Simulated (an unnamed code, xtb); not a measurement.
C4H7FO2Se: which of two isomers lies lower

Structure X is `O=[SeH][C@H](F)C1COC1`, a singlet and structure Y is `O=[Se]1(=O)CCC[C@@H]1F`, a singlet. Both are isolated molecules in the gas phase, relaxed with PBE0-D3(BJ)/def2-SVP; the shapes shown needn't be the lowest conformers.

X (Å):

| atom | x (Å) | y (Å) | z (Å) |
| --- | --- | --- | --- |
| C | -1.5299 | -0.3001 | 0.9503 |
| C | -0.3263 | 0.2853 | 1.6270 |
| C | 0.9610 | -0.5367 | 1.4566 |
| C | 0.4383 | 1.3307 | 0.7936 |
| F | -1.9935 | -1.3974 | 1.6163 |
| O | -2.5020 | 2.1230 | -0.2380 |
| O | 1.5149 | 0.4230 | 0.5678 |
| Se | -3.0127 | 1.0409 | 0.8884 |
| H | -3.8623 | 0.0154 | 0.1637 |
| H | -1.3244 | -0.5557 | -0.1030 |
| H | -0.5748 | 0.5693 | 2.6611 |
| H | 1.5494 | -0.6494 | 2.3853 |
| H | 0.8398 | -1.5328 | 0.9954 |
| H | -0.0588 | 1.6642 | -0.1308 |
| H | 0.7475 | 2.2202 | 1.3699 |

Y (Å):

```yaml
atoms:
  - { symbol: C, position_ang: [-0.3749, 0.4531, 2.4054] }
  - { symbol: C, position_ang: [0.5735, -0.1298, 1.3683] }
  - { symbol: C, position_ang: [0.2482, 0.4860, 0.0032] }
  - { symbol: C, position_ang: [-1.2331, 0.3554, -0.2899] }
  - { symbol: F, position_ang: [-1.7097, 1.3775, -1.0323] }
  - { symbol: O, position_ang: [-2.6839, -1.1333, 1.7470] }
  - { symbol: O, position_ang: [-2.9789, 1.6744, 1.7420] }
  - { symbol: Se, position_ang: [-2.0994, 0.3500, 1.5141] }
  - { symbol: H, position_ang: [-0.1950, 1.5165, 2.6197] }
  - { symbol: H, position_ang: [-0.4512, -0.1215, 3.3370] }
  - { symbol: H, position_ang: [0.4429, -1.2239, 1.3325] }
  - { symbol: H, position_ang: [1.6222, 0.0610, 1.6395] }
  - { symbol: H, position_ang: [0.8493, 0.0346, -0.7999] }
  - { symbol: H, position_ang: [0.4697, 1.5662, 0.0157] }
  - { symbol: H, position_ang: [-1.5320, -0.6099, -0.7290] }
```

Q: Estimate which is lower in electronic energy at CCSD(T)/def2-SVP + ΔMP2/def2-TZVPP, and by roughly how much.

A: Not settled: CCSD(T)/def2-SVP + ΔMP2/def2-TZVPP gives E(Y) − E(X) = −49.0 kJ/mol, but this leans on the basis-set step: CCSD(T) alone gives −2.8 kJ/mol.

How the difference moves with the method:

```json
{"level": "PBE0-D3(BJ)/def2-SVP", "geometry": "PBE0-D3(BJ)/def2-SVP", "E(Y) − E(X) (kJ/mol)": "−15.8", "departure from the last row (kJ/mol)": "+33.2", "job, with rough time for the two": "optimisation, 2.4 min"}
{"level": "HF/def2-SVP", "geometry": "PBE0-D3(BJ)/def2-SVP", "E(Y) − E(X) (kJ/mol)": "+34.7", "departure from the last row (kJ/mol)": "+83.7", "job, with rough time for the two": "part of the CCSD(T) run"}
{"level": "MP2/def2-SVP", "geometry": "PBE0-D3(BJ)/def2-SVP", "E(Y) − E(X) (kJ/mol)": "−27.9", "departure from the last row (kJ/mol)": "+21.1", "job, with rough time for the two": "part of the CCSD(T) run"}
{"level": "CCSD(T)/def2-SVP", "geometry": "PBE0-D3(BJ)/def2-SVP", "E(Y) − E(X) (kJ/mol)": "−2.8", "departure from the last row (kJ/mol)": "+46.2", "job, with rough time for the two": "single point"}
{"level": "CCSD(T)/def2-SVP + ΔMP2/def2-TZVPP", "geometry": "PBE0-D3(BJ)/def2-SVP", "E(Y) − E(X) (kJ/mol)": "−49.0", "departure from the last row (kJ/mol)": "", "job, with rough time for the two": "single point, 4.1 min"}
```

As drawn, Y has 1 O=Se, 1 C–Se, 1 C–H in place of 2 C–O, 1 Se–H. Structure X has a 4-membered ring, Y a 5-membered ring.

HF/def2-SVP puts the two in the other order. The largest departure from CCSD(T)/def2-SVP + ΔMP2/def2-TZVPP is that of HF/def2-SVP, 83.7 kJ/mol. Levels run at GFN2-xTB geometries aren't shown. The last row adds to CCSD(T) the change of the MP2 difference between the two basis sets, here −46.2 kJ/mol, a large step that makes the value less sure.

With thermal terms from frequencies at re-optimised GFN2-xTB minima (ideal gas, soft modes damped towards free rotors, one conformer each, 298.15 K, 1 atm): on the last row, ΔE + ΔZPE = −40.3, ΔH = −41.3, ΔG = −35.5 kJ/mol.

The correlated steps freeze 16 core orbitals; the filled d shell of Se is correlated, in a basis made for valence electrons. Run with the unnamed code, xtb 6.7.1; the last row on 4 threads of Arm Neoverse V1 on a shared host.

Wall-clock times with 15 atoms in the input: unnamed code (10 runs), 0.36 s to 1.8 min each. They ran on 4 threads of Arm Neoverse V1. Each time covers all that its run computed. The machines were shared with other jobs. The unnamed code was a development build.
